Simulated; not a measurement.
Program: an electronic-structure code. Geometries: PBE0-D4/def2-TZVP. ΔE: electronic, gas phase. CBS: MP2 limit from def2 TZ/QZ plus the TZ coupled-cluster correction, frozen cores. This one scheme is used for every species. Functionals use def2-TZVPP. HSE06 is defined as in plane-wave codes. One conformer a species, not always the lowest.

`C[SiH](N)N` + H₂O → `C[SiH](N)O` + NH₃  (formal hydrolysis of the Si–N bond)

`C[SiH](N)N`:

Z-matrix (Å, degrees):
```
C
Si 1 1.868
H 1 1.093 2 111.2
H 1 1.093 2 110.4 3 -120.0
H 1 1.094 2 111.4 3 120.6
N 2 1.714 1 117.3 3 59.8
N 2 1.717 1 105.8 3 -59.0
H 2 1.496 1 108.0 3 175.8
H 6 1.006 2 120.8 1 91.3
H 6 1.007 2 121.8 1 -61.1
H 7 1.007 2 120.3 1 179.7
H 7 1.006 2 120.7 1 -33.2
```

H₂O:

Cartesian coordinates in Å:
```
O -0.102 0.328 -0.183
H -0.011 0.191 0.762
H 0.113 -0.519 -0.579
```

`C[SiH](N)O`:

Z-matrix (Å, degrees):
```
C
Si 1 1.862
H 1 1.092 2 110.2
H 1 1.094 2 111.2 3 119.4
H 1 1.093 2 111.4 3 -119.9
N 2 1.716 1 106.8 3 175.6
O 2 1.649 1 113.3 3 54.6
H 2 1.487 1 110.5 3 -59.5
H 6 1.006 2 120.4 1 21.4
H 6 1.007 2 121.6 1 170.4
H 7 0.959 2 115.6 1 73.3
```

NH₃:

```xyz
4

N    -0.202   -0.169   -0.099
H    -0.585    0.676    0.305
H     0.347   -0.621    0.622
H     0.441    0.114   -0.828
```

Question: Is it downhill or uphill in electronic energy at CCSD(T)/CBS, and by how much? (An estimate is asked.)

Answer: The calculation gave: Downhill: ΔE = -10.9 kcal/mol.

Question: What do these levels give: PBE0-D4, HSE06-D4, B2PLYP, PBE-QIDH, r2SCANh, MP2/def2-SVP? (Estimate.)

Answer: Computed: PBE0-D4 -10.8, HSE06-D4 -10.8, B2PLYP -12.1, PBE-QIDH -11.2, r2SCANh -11.9, MP2/def2-SVP -11.5 kcal/mol.

Largest T1 diagnostic among the species: 0.010.

In def2-TZVPP, CCSD(T) changes the Hartree–Fock value by +1.4 kcal/mol (the triples alone add +0.1 kcal/mol) and MP2 changes it by +1.6 kcal/mol. Leaving LDA and LC-ωPBE aside and taking each functional with its dispersion term where it has one, the values, not all of them listed here, spread over 2.0 kcal/mol, from B97M-V to revPBE-D4.

Wall times of runs on species here (3 to 12 atoms): LC-wPBE/def2-TZVPP single point, 0.75 s on 2 threads; PBE0-D4/def2-TZVPP single point (4 runs), 0.2 to 3.5 s each on 2 to 4 threads; PBE-D4/def2-TZVPP single point (4 runs), 0.25 to 3.1 s each on 2 to 4 threads; B97M-V/def2-TZVPP single point (4 runs), 0.55 to 11 s each on 2 to 4 threads; PBE0-D4/def2-TZVP relaxation (4 runs), 0.8 to 35 s each on 2 to 4 threads; PBE0-D4/def2-TZVP vibrational analysis (4 runs), 0.8 s to 2.5 min each on 2 to 4 threads. They ran on AMD EPYC 7R13 or Arm Neoverse V2 (where recorded). Some hosts were shared, and the program was a development build.
